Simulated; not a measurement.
Results of a calculation; reference values are marked as such.
The berkelium ion Bk6+, 91 electrons, occupied as [Rn] 5f5. Code: a radial shooting solver on a logarithmic mesh with Libxc functionals. Model: scalar-relativistic Kohn-Sham, PBE, spin-polarised, spherical densities, finite nucleus; open shells are filled with parallel spins first (spin-orbit coupling, left out, can overturn this in heavy ions); Fermi nuclear charge, rms radius 5.82 fm (estimated from 0.836 A^(1/3) + 0.57 fm).

Normalised radial functions P(r) = r R(r), r in bohr:

r          6s down    6p up    6d up
0.0009328   0.0819   0.0028   0.0000
0.001254    0.0971   0.0045   0.0000
0.0017      0.1136   0.0072   0.0001
0.002285    0.1295   0.0114   0.0001
0.003072    0.1430   0.0179   0.0003
0.004131    0.1506   0.0280   0.0006
0.005553    0.1473   0.0431   0.0013
0.007466    0.1266   0.0650   0.0028
0.01004     0.0819   0.0948   0.0058
0.0136      0.0072   0.1330   0.0123
0.01829    -0.0875   0.1716   0.0244
0.02459    -0.1798   0.1974   0.0464
0.03306    -0.2234   0.1854   0.0826
0.04445    -0.1624   0.1072   0.1338
0.05976     0.0221  -0.0441   0.1888
0.08035     0.2435  -0.2130   0.2147
0.1089      0.2966  -0.2650   0.1566
0.1464      0.0282  -0.0758  -0.0123
0.1968     -0.3568   0.2547  -0.2226
0.2647     -0.3568   0.3662  -0.2900
0.3558      0.1847   0.0107  -0.0723
0.4784      0.6185  -0.4790   0.2994
0.6432      0.2342  -0.4427   0.4473
0.8717     -0.6709   0.2533   0.1153
1.172      -1.0935   0.8957  -0.4616
1.576      -0.8105   0.9393  -0.8352
2.118      -0.3283   0.5355  -0.7636
2.848      -0.0694   0.1696  -0.4195
3.829      -0.0065   0.0261  -0.1274
5.148      -0.0002   0.0016  -0.0183

6s down: eigenvalue -128.60 eV, 5 radial nodes at r = 0.0139, 0.0581, 0.149, 0.327, 0.698 bohr, <r> = 1.26 bohr, 90 % of the charge inside 1.78 bohr. 6p up: eigenvalue -95.538 eV, 4 radial nodes at r = 0.0554, 0.157, 0.358, 0.793 bohr, <r> = 1.49 bohr, 90 % of the charge inside 2.10 bohr. 6d up (empty): eigenvalue -60.532 eV, 3 radial nodes at r = 0.144, 0.378, 0.928 bohr, <r> = 1.91 bohr, 90 % of the charge inside 2.72 bohr.

The run behind this took 0.32 s (wall time) on one thread (processor not recorded).
